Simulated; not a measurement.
Results of a calculation; reference values are marked as such.
All-electron atom: Sr V in [Ar] 3d10 4s2 4p3 5p1 (not the ground configuration). Code: a radial shooting solver on a logarithmic mesh with Libxc functionals. Model: scalar-relativistic Kohn-Sham, exchange-only B88, spin-polarised, spherical densities, finite nucleus; open shells are filled with parallel spins first (spin-orbit coupling, left out, can overturn this in heavy ions); Fermi nuclear charge, rms radius 4.224 fm.

Normalised radial functions P(r) = r R(r), r in bohr:

```
   r/bohr * 3d down, o 5p up (the largest magnitude, 1.43, reaches the edge; | marks zero, & curves that meet)
 0.002327                             &
 0.003079                             &
 0.004074                             &
 0.005434                             &
  0.00719                             &
 0.009513                             &
  0.01269                             &
  0.01679                             &
  0.02221                             *o
  0.02963                             *o
   0.0392                             |*o
  0.05186                             | &
  0.06917                             |  &
  0.09153                             |  o *
   0.1211                             | o      *
   0.1615                             |o            *
   0.2137                           o |                   *
   0.2828                         o   |                        *
   0.3771                        o    |                          *
    0.499                           o |                        *
   0.6603                             | o                *
   0.8806                             |     o    *
    1.165                             |    * o
    1.542                             | &
    2.056                      o      *
    2.721                 o           *
      3.6                  o          *
    4.801                       o     *
    6.353                            o*
    8.405                             &
```

3d down: eigenvalue -182.14 eV, 0 radial nodes, <r> = 0.495 bohr, 90 % of the charge inside 0.800 bohr. 5p up: eigenvalue -28.722 eV, 3 radial nodes at r = 0.180, 0.588, 1.66 bohr, <r> = 3.12 bohr, 90 % of the charge inside 4.41 bohr.

Run time: the calculation behind this took 0.22 s (wall time) on one thread (processor not recorded).
